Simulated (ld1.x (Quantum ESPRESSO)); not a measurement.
**Cutoff test, Ca, TM**

calcium, norm-conserving Troullier–Martins (Kleinman–Bylander form), made with ld1.x (Quantum ESPRESSO) 7.5 (LDA (PZ), scalar-relativistic). Core [Ne], reference 3s2 3p6 3d0 4s2 4p0. Waves: 3s (bound): rc 1.95 bohr; 3p (bound): rc 1.05 bohr; 3d (bound, empty): rc 2.70 bohr. Local part: all-electron potential smoothed inside 2.55 bohr (lloc = -2). Core correction: none.

Occupied shells without a wave of their own: 4s. They enter only through the test configuration that unscreens the potential.

The pseudo-atom Hamiltonian at the reference potential is diagonalised in spherical Bessel functions j_l(qr) that vanish at 20 bohr, with q² up to the cutoff. All-electron valence levels (Ry): 3s -3.4414, 4s -0.2843, 3p -2.0563, 4p -0.1059, 3d -0.1567.

**Question.** How do the lowest levels (Ry) of each channel move with the cutoff, and are there ghosts?

**Answer.**

```csv
cutoff (Ry),s #1,s #2,s #3,p #1,p #2,d #1,f #1,f #2,Σ f·Δε (mRy)
8,-3.4225,-0.2664,0.0058,-1.3976,-0.0714,0.0107,0.0983,0.2094,3992.9
12,-3.4308,-0.2674,0.0056,-1.7861,-0.0895,-0.0141,0.0983,0.2094,1643.7
18,-3.4365,-0.2677,0.0055,-2.0053,-0.0973,-0.1075,0.0983,0.2094,316.4
25,-3.4405,-0.2678,0.0055,-2.0481,-0.0985,-0.1490,0.0983,0.2094,51.4
35,-3.4411,-0.2679,0.0055,-2.0502,-0.0986,-0.1566,0.0983,0.2094,37.4
40,-3.4412,-0.2679,0.0055,-2.0508,-0.0986,-0.1567,0.0983,0.2094,33.7
50,-3.4414,-0.2679,0.0055,-2.0535,-0.0987,-0.1567,0.0983,0.2094,16.9
60,-3.4414,-0.2679,0.0055,-2.0552,-0.0987,-0.1567,0.0983,0.2094,6.5
80,-3.4414,-0.2679,0.0055,-2.0561,-0.0988,-0.1567,0.0983,0.2094,1.1
100,-3.4414,-0.2679,0.0055,-2.0562,-0.0988,-0.1567,0.0983,0.2094,0.9
120,-3.4414,-0.2679,0.0055,-2.0562,-0.0988,-0.1567,0.0983,0.2094,0.4
400,-3.4414,-0.2679,0.0055,-2.0563,-0.0988,-0.1567,0.0983,0.2094,0.0
```

Result: no extra level below or beside the all-electron valence levels (s, p, d, f tested); 10 mRy is reached at 60 Ry and 1 mRy at 100 Ry.

Its largest configuration-test error is +832 meV.

The run behind this needed 1.6 s of wall time on one thread (processor not recorded).
